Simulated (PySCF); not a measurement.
C2H6O2Si, SMILES CC(O[SiH3])=O. Atoms are numbered in the order given.

```xyz
11

Si    -0.0747    -1.7233     0.0000
O     -0.7331    -0.1330     0.0000
C      0.1593     0.8802     0.0000
C     -0.4977     2.2277     0.0000
O      1.3520     0.6722     0.0000
H      0.7238    -1.9579    -1.2308
H     -1.2900    -2.5783     0.0000
H      0.7238    -1.9579     1.2308
H      0.2622     3.0172     0.0000
H     -1.1472     2.3211    -0.8835
H     -1.1472     2.3211     0.8835
```

Geometry optimised at r2SCAN-D4/def2-SVP.

Computed with PBE/def2-TZVP run with PySCF.

Atomic charges (e):

```csv
atom,IAO,meta-Löwdin
Si1,0.78,0.66
O2,-0.56,-0.53
C3,0.50,0.50
C4,-0.48,-0.39
O5,-0.43,-0.42
H6,-0.11,-0.08
H7,-0.12,-0.09
H8,-0.11,-0.08
H9,0.17,0.14
H10,0.18,0.15
H11,0.18,0.15
```

Computed Mayer and Wiberg (Löwdin basis) orders of the bonds:
| bond | Mayer | Wiberg |
|---|---|---|
| Si1–O2 | 0.99 | 1.34 |
| O2–C3 | 1.16 | 1.69 |
| C3–C4 | 1.01 | 1.27 |
| C3–O5 | 2.01 | 2.63 |
| Si1–H6 | 0.94 | 0.97 |
| Si1–H7 | 0.94 | 0.97 |
| Si1–H8 | 0.94 | 0.97 |
| C4–H9 | 0.97 | 0.89 |
| C4–H10 | 0.94 | 0.88 |
| C4–H11 | 0.94 | 0.88 |
